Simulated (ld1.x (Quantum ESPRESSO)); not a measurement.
## An all-electron radial function and its pseudo partner (actinium)

Columns: radius, all-electron u(r) and pseudo u(r) of the 7p shell (level -1.12 eV) of actinium in the configuration [Xe] 4f14 5d10 6s2 6p6 6d1.5 7s1.5 7p0; PBE, scalar-relativistic, PAW scheme, ld1.x (Quantum ESPRESSO) 7.5.

```
r (bohr)  all-electron   pseudo
   0.230        0.0569   0.0284
   0.460       -0.0420   0.1039
   0.690       -0.1080   0.2018
   0.920       -0.0063   0.2907
   1.150        0.1110   0.3438
   1.380        0.1772   0.3474
   1.610        0.1878   0.3035
   1.840        0.1571   0.2263
   2.070        0.1015   0.1349
   2.300        0.0338   0.0451
   2.530       -0.0370  -0.0351
   2.760       -0.1056  -0.1056
   2.990       -0.1690  -0.1690
   3.220       -0.2258  -0.2258
   3.450       -0.2753  -0.2753
   3.680       -0.3175  -0.3175
   3.910       -0.3527  -0.3527
   4.140       -0.3811  -0.3811
   4.370       -0.4033  -0.4033
   4.600       -0.4196  -0.4196
   4.830       -0.4308  -0.4308
   5.060       -0.4373  -0.4373
   5.290       -0.4397  -0.4397
   5.520       -0.4387  -0.4387
   5.750       -0.4349  -0.4349
   5.980       -0.4286  -0.4286
```

(1) How many radial nodes do the two functions have?

(2) At about which radius was the pseudo-wave matched?

(3) Is the pseudo-wave norm-conserving?

Answers

(1) The all-electron 7p function has n − l − 1 = 5 (the table is too coarse to show those close to the nucleus); the pseudo-wave has 1, since 1 lower shell of the same l stays in the valence.

(2) 3.00 bohr. The columns agree to 0.0005 from 2.76 bohr on; several derivatives are matched, so the curves merge somewhat inside the radius.

(3) No, it belongs to a PAW set: the norm inside the radius is not constrained, and the difference is carried by the augmentation charge.

Time and hardware: the calculation behind this took 1.7 s (wall time) on one thread (processor not recorded).
